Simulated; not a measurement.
Reaction (ligand exchange at the Si–C bond): `FCOC[SiH3]` + `BN[SiH2]C` → `BN([SiH3])[SiH2]C` + `COCF`

Program: an electronic-structure code. Geometries: PBE0-D4/def2-TZVP. ΔE: electronic, gas phase. CCSD(T)/CBS is the MP2 limit (def2-TZVPP, def2-QZVPP) plus CCSD(T) − MP2 in def2-TZVPP, frozen cores. This one scheme is used for every species. Functionals use def2-TZVPP. One conformer a species, not always the lowest.

Q: Is it downhill or uphill in electronic energy at CCSD(T)/CBS, and by how much? (Estimate.)

A: the program gave: Downhill: ΔE = -15.5 kcal/mol.

Q: What do these levels give: r2SCAN-D4, PBE0-D4, B2PLYP, CCSD(T)/def2-TZVPP, HF/def2-QZVPP, SCS-MP2/def2-QZVPP? (Best estimate.)

A: the program gave: r2SCAN-D4 -14.1, PBE0-D4 -13.9, B2PLYP -14.7, CCSD(T)/def2-TZVPP -15.5, HF/def2-QZVPP -17.3, SCS-MP2/def2-QZVPP -16.7 kcal/mol.

Largest T1 diagnostic among the species: 0.012.

The D4 term adds −1.3 kcal/mol with B3LYP and −0.7 kcal/mol with PBE0; it sums over pairs of atoms, weighted by their polarisabilities, and B3LYP, whose exchange is more repulsive, gets the larger term. From PBE to PBE0 (25 % exact exchange), in def2-TZVPP and without D4, ΔE moves by −1.5 kcal/mol.

B3LYP here is the variant with VWN-RPA as its local correlation; programs differ in this.

Wall-clock times of runs on species here: PBE0-D4/def2-TZVP vibrational analysis (3 runs), 52 s to 3.8 min each. They ran on 2 to 4 threads of AMD EPYC 7R13 or Arm Neoverse V1 (where recorded), plus one NVIDIA H100 GPU for one of the runs. Some shared hosts and GPUs; development build.
